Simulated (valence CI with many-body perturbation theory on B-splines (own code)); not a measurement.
**Cf LXXXVI: key properties**

Method: valence CI with perturbative core correlation (CI+MBPT): three valence electrons over a frozen Dirac-Fock core [Ne], radial functions for each j: 11 s, 11 p, 10 d, 8 f, 5 g, 2 h, with the one-electron correlation potential Σ1, the two-electron term Σ2, the three-electron term Σ3, Breit, model QED; selected CI, second order for the rest, scaled by the run's own slope (own B-spline code, finite nucleus).

No measured spectrum was set against this ion. As an estimate, large intervals hold to a few tenths of a per cent, small ones and those within an open d or f shell to about a per cent.

Levels are named by their leading jj configuration (3d3/2^4 stands for four electrons in 3d with j = 3/2), which in mixed levels can hold well under half, so a name can repeat and another be missing.

Rates and lifetimes use the calculated energies. Strong lines usually hold to 10 to 20 %, long lifetimes can be off by a factor of two.

Task: What is the ground level?

Result: (3s^2 3p1/2) J=1/2, composition 100 % 3s2 3p 2P°, g = 0.628.

Task: Among levels below 6818.8 eV, which E1 lines absorb most strongly from the ground level?

Result: to (3s^2 3d3/2) J=3/2 at 0.6873 nm, f = 0.846; to (3s 3p1/2 3p3/2) J=1/2 at 0.7064 nm, f = 0.313; to (3s 3p1/2 4p1/2) J=3/2 at 0.1885 nm, f = 0.190.

Task: Where does the other parity begin?

Result: At (3s 3p1/2^2) J=1/2, 271.5 eV.

Task: Name the longest-lived excited levels whose lifetime is computed, and their main decay.

Result: (3s 3p3/2 3d5/2) J=9/2 at 3741.3 eV lives 68.1 ps, mostly by M1 to (3s 3p1/2 3d5/2) J=7/2.

Task: How well does LS coupling describe the low levels?

Result: Among the lowest 20 levels the leading LS term, summed over configurations, holds 60 % on average. For single configurations the figures are 56 % in LS and 93 % in jj coupling. Terms mix most in the J = 3/2 level at 2072.7 eV, where the leading one holds 37 %.

Task: What is the ionisation energy?

Result: 13659 eV; NIST lists 13660 ± 220 eV (theoretical).

The calculation behind this took 63 s (wall time) on one thread of Arm Neoverse V1. The host was shared with other jobs, which can slow a run.
